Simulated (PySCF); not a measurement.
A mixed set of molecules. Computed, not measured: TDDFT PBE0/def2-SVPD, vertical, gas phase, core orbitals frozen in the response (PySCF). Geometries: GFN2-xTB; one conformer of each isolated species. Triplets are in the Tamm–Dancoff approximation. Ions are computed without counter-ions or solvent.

Task: Rank by computed LUMO energy, lowest first.
A. `C1[C@H]2[C@@H]1[C@@]2(C(=C(F)F)F)F`
B. `FC[C@@H]1C[C@H](F)CN1`
C. `[SiH3]n1cc(nn1)SC`
D. `CCC(=O)[C@@H]1S[C@H]1F`
E. `O=S(=O)(O)C1=CC1`
F. `C[C@H]([NH3+])C(F)(F)F`
G. `FC(F)C1=CC[Si@H](F)C1`
H. `C1CCCCC1`

Result: F (-5.09 eV), D (-1.63 eV), E (-1.44 eV), C (-0.48 eV), G (-0.31 eV), A (0.00 eV), B (0.65 eV), H (0.84 eV).

```json
{"SMILES": "C[C@H]([NH3+])C(F)(F)F", "LUMO (eV)": "-5.09", "α (au)": "44.8", "first f ≥ 0.01 (nm)": "126", "S1 (eV)": "9.19", "f (S1)": "0.002", "S1 mainly": "H→L (99%)"}
{"SMILES": "CCC(=O)[C@@H]1S[C@H]1F", "LUMO (eV)": "-1.63", "α (au)": "81.2", "first f ≥ 0.01 (nm)": "197", "S1 (eV)": "3.93", "f (S1)": "0.002", "S1 mainly": "H→L (89%)"}
{"SMILES": "O=S(=O)(O)C1=CC1", "LUMO (eV)": "-1.44", "α (au)": "63.6", "first f ≥ 0.01 (nm)": "210", "S1 (eV)": "5.92", "f (S1)": "0.021", "S1 mainly": "H-1→L (77%)"}
{"SMILES": "CSc1cn([SiH3])nn1", "LUMO (eV)": "-0.48", "α (au)": "103.6", "first f ≥ 0.01 (nm)": "256", "S1 (eV)": "4.84", "f (S1)": "0.045", "S1 mainly": "H→L (97%)"}
{"SMILES": "FC(F)C1=CC[Si@H](F)C1", "LUMO (eV)": "-0.31", "α (au)": "80.9", "first f ≥ 0.01 (nm)": "179", "S1 (eV)": "6.79", "f (S1)": "0.001", "S1 mainly": "H→L+1 (96%)"}
{"SMILES": "FC(F)=C(F)[C@@]1(F)[C@@H]2C[C@@H]21", "LUMO (eV)": "0.00", "α (au)": "70.0", "first f ≥ 0.01 (nm)": "177", "S1 (eV)": "6.38", "f (S1)": "0.003", "S1 mainly": "H→L+1 (77%)"}
{"SMILES": "FC[C@@H]1C[C@H](F)CN1", "LUMO (eV)": "0.65", "α (au)": "66.3", "first f ≥ 0.01 (nm)": "177", "S1 (eV)": "6.15", "f (S1)": "0.005", "S1 mainly": "H→L (86%)"}
{"SMILES": "C1CCCCC1", "LUMO (eV)": "0.84", "α (au)": "69.0", "first f ≥ 0.01 (nm)": "143", "S1 (eV)": "8.01", "f (S1)": "0.000", "S1 mainly": "H-1/H→L (≥96%)"}
```

H and L stand for HOMO and LUMO. A slash joins orbitals within 0.01 eV of each other, whose weights are summed (≥ marks a lower bound).

Timing: 8 timed runs behind this (TDDFT PBE0/def2-SVPD; inputs of 11 to 18 atoms) needed 26 s to 2.8 min of wall time each (median 58 s), on one thread of various Arm Neoverse and Intel Xeon processors (where recorded). Some hosts were shared, so the times are rough.
